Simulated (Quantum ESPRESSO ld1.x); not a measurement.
Species: Cm IV. Configuration: [Rn] 5f5 6d1 7s1 (not the ground configuration).

Method: scalar-relativistic Kohn-Sham, relativistic LDA (MacDonald-Vosko exchange, VWN5 correlation), spin-unpolarised, spherical densities, point nucleus; computed with ld1.x of Quantum ESPRESSO 7.5.

Energy parts (eV):
part                      energy
total                  -847133.4
kinetic                1013066.6
electron-nucleus      -2158546.2
Hartree                 309760.5
exchange-correlation    -11414.4

Orbitals (lengths in bohr, moments of r in powers of bohr; <r^-3> diverges for s and p1/2):
orbital  occ.  eigenvalue (eV)      <r^2>  <r^-3>
1s          2          -128018  0.0002331       -
2s          2         -24382.9   0.003463       -
2p          6         -19962.4   0.003170   56360
3s          2         -6277.07    0.02218       -
3p          6         -5061.81    0.02418   13920
3d         10         -4079.95    0.02017    1492
4s          2         -1669.98     0.1013       -
4p          6         -1273.34     0.1196    3749
4d         10         -899.211     0.1295   369.6
4f         14         -509.679     0.1250   84.44
5s          2         -410.532     0.4204       -
5p          6         -284.359     0.5368   944.2
5d         10         -158.161     0.7248   77.93
5f          5         -41.7747      1.485   9.822
6s          2         -89.3073      1.917       -
6p          6         -57.1083      2.831   171.2
6d          1         -27.8443      5.571   8.914
7s          1         -26.4142      9.461       -

The highest occupied level is 7s at -26.414 eV. Summed over all electrons, <r^2> = 58.97 bohr^2, which gives a Langevin (diamagnetic) susceptibility term of -46.7 x 10^-6 cm^3/mol. The density falls to 0.001 e/bohr^3 at r = 4.10 bohr.

The run behind this took 1.9 s of wall time on one thread (processor not recorded).
